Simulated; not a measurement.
Reactions of `OC(F)[SiH2][SiH3]`.

Program: an electronic-structure code. Geometries: PBE0-D4/def2-TZVP. ΔE: electronic, gas phase. CBS: MP2 limit from def2 TZ/QZ plus the TZ coupled-cluster correction, frozen cores. This one scheme is used for every species. DFT in def2-TZVPP. One conformer a species, not always the lowest.

```csv
reaction,CCSD(T)/CBS(def2) (eV)
`OC(F)[SiH2][SiH3]` + NH₃ → `N[SiH2][SiH3]` + `OCF`,-0.70
`OC(F)[SiH2][SiH3]` + `[SiH3]S` → `OC(F)[SiH2]S` + disilane,-0.14
`OC(F)[SiH2][SiH3]` + H–F → disilane + `OC(F)F`,-0.08
`OC(F)[SiH2][SiH3]` + `[NH2][AlH2]` → `[AlH2][NH][SiH2][SiH3]` + `OCF`,-0.82
`OC(F)[SiH2][SiH3]` + `C=CSC` → `CS[SiH2][SiH3]` + `C=CC(O)F`,?
```

(1) Fill in the missing values. (An estimate is asked.)

Largest T1 diagnostic: 0.013, for `OC(F)[SiH2][SiH3]`.

Results:

(1) The program gave: `OC(F)[SiH2][SiH3]` + `C=CSC` → `CS[SiH2][SiH3]` + `C=CC(O)F`: -1.07 eV.

Wall times of runs on species here: PBE0-D4/def2-TZVP vibrational analysis (8 runs), 1.2 s to 3 min each. They ran on 2 threads of AMD EPYC 7R13 (where recorded). Some shared hosts; development build.
